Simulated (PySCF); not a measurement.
Two-component Hartree-Fock for Th(44+) (thorium, charge +44)

Start: [Kr] 4d10. Calculated with PySCF 2.14 in an uncontracted even-tempered set (16 s from 5.8 bohr⁻², ratio 2.8; 14 p from 7.5 bohr⁻², ratio 2.8; 9 d from 7.5 bohr⁻², ratio 2.8; 3 f from 34 bohr⁻², ratio 3): generalised Hartree-Fock with the X2C-1e Hamiltonian and a Gaussian nucleus; one run each with spin-orbit coupling (SO) switched off, then screened by Boettger's factors.

```tsv
spinor shell	electrons	ε, spin-free (eV)	ε, screened SO (eV)	weight of nominal j (screened SO)	rms radius, screened SO (bohr)
1s1/2	2	-112287.5	-112220.2	1.000	0.0158
2s1/2	2	-22596.5	-22575.6	1.000	0.0640
2p1/2	2	-19279.2	-21801.6	1.000	0.0537
2p3/2	4	-19279.2	-18367.4	1.000	0.0630
3s1/2	2	-7191.3	-7184.8	1.000	0.162
3p1/2	2	-6247.7	-6837.3	1.000	0.154
3p3/2	4	-6247.7	-6028.5	1.000	0.172
3d3/2	4	-5387.5	-5485.1	1.000	0.149
3d5/2	6	-5387.5	-5319.0	1.000	0.154
4s1/2	2	-3097.8	-3095.7	1.000	0.335
4p1/2	2	-2752.6	-2937.4	1.000	0.334
4p3/2	4	-2752.6	-2682.6	1.000	0.368
4d3/2	4	-2411.1	-2440.9	1.000	0.352
4d5/2	6	-2411.1	-2390.2	1.000	0.361
```

| quantity | spin-free | screened SO |
| --- | --- | --- |
| E (hartree) | -25195.04919 | -25267.29571 |
| M_J | 0 | 0 |
| ⟨J²⟩ | 0.000 | 0.000 |
| ⟨L²⟩ | 0.000 | 0.210 |
| ⟨S²⟩ | 0.000 | 0.210 |

Breit and QED terms are absent; they matter most for the inner s and p1/2 levels.

Densities and radii are taken from the X2C orbitals without a picture-change correction, which distorts them close to the nucleus.

Without spin-orbit coupling the j labels of p, d and f shells carry no meaning; the spin-free column gives the mean over the occupied spinors of each nl shell.
